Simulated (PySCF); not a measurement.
Molecule: Br3Si(SH) (SMILES S[Si](Br)(Br)Br).

Molfile (atoms numbered from 1):
```
Br3HSSi
     RDKit          3D

  6  5  0  0  0  0  0  0  0  0999 V2000
    1.3999   -0.6870   -0.8768 S   0  0  0  0  0  0  0  0  0  0  0  0
   -0.4041    0.0071   -0.0078 Si  0  0  0  0  0  4  0  0  0  0  0  0
   -0.5038    2.2163    0.0413 Br  0  0  0  0  0  0  0  0  0  0  0  0
   -2.0141   -0.7909   -1.2846 Br  0  0  0  0  0  0  0  0  0  0  0  0
   -0.6485   -0.7131    2.0697 Br  0  0  0  0  0  0  0  0  0  0  0  0
    2.1768   -0.0284    0.0149 H   0  0  0  0  0  0  0  0  0  0  0  0
  1  2  1  0
  2  3  1  0
  2  4  1  0
  2  5  1  0
  1  6  1  0
M  END
```

Geometry PBE0-D3(BJ)/def2-SVP throughout; GIAO in PySCF 2.14, gas phase, one conformer, non-relativistic; equivalent atoms averaged; functional PBE0.

Problem. How do the absolute shieldings σ depend on the basis set? (ppm; last column core-seconds on shared hosts with different chips, so compare them loosely)

Solution. 
| basis set | functions | S1 | Si2 | Br3/Br4/Br5 | H6 | core-s |
| --- | --- | --- | --- | --- | --- | --- |
| STO-3G | 73 | 818.4 | 448.2 | 2949.7 | 33.20 | 12 |
| pcSseg-0 | 103 | 575.3 | 224.5 | 2128.9 | 31.14 | 15 |
| 6-31G | 109 | 562.9 | 293.2 | 2204.4 | 31.27 | 24 |
| cc-pVDZ | 122 | 592.4 | 349.2 | 2219.0 | 29.55 | 29 |
| 6-31G* | 134 | 559.0 | 318.0 | 2226.8 | 30.24 | 32 |
| def2-SVP | 137 | 600.7 | 333.7 | 2202.5 | 29.61 | 29 |
| aug-cc-pVDZ | 171 | 583.1 | 366.8 | 2179.9 | 29.29 | 39 |
| pcSseg-1 | 176 | 541.9 | 287.5 | 2135.8 | 29.04 | 27 |
| cc-pVTZ | 211 | 563.8 | 310.2 | 2182.0 | 29.30 | 49 |
| def2-TZVP | 224 | 525.4 | 279.4 | 2154.0 | 29.34 | 68 |
| pcSseg-2 | 289 | 540.3 | 287.9 | 2133.5 | 29.06 | 90 |

Problem. Which nucleus moves most, in ppm?

Solution. Br3/Br4/Br5 (bromine bonded to Si): from 2128.9 ppm with pcSseg-0 to 2949.7 ppm with STO-3G. The smallest spread is 4.15 ppm, at H6.

Problem. Taking the largest basis, pcSseg-2 (289 functions), as the yardstick, rank the others by their worst heavy-atom deviation.

Solution. pcSseg-1 2.4 ppm (176 functions), def2-TZVP 20.6 ppm (224 functions), cc-pVTZ 48.5 ppm (211 functions), pcSseg-0 63.4 ppm (103 functions), def2-SVP 69.1 ppm (137 functions), 6-31G 70.9 ppm (109 functions), aug-cc-pVDZ 78.9 ppm (171 functions), cc-pVDZ 85.6 ppm (122 functions), 6-31G* 93.4 ppm (134 functions), STO-3G 816.2 ppm (73 functions).

Relativistic effects, spin–orbit coupling among them, are left out; they matter for Br and for the light atoms bonded to it.

A small basis that lands close on one nucleus may do so by chance; judge by the trend and by all nuclei.

Hardware used for the timed runs behind this: one thread of Arm Neoverse N1 (where recorded). Some machines were shared with other jobs.
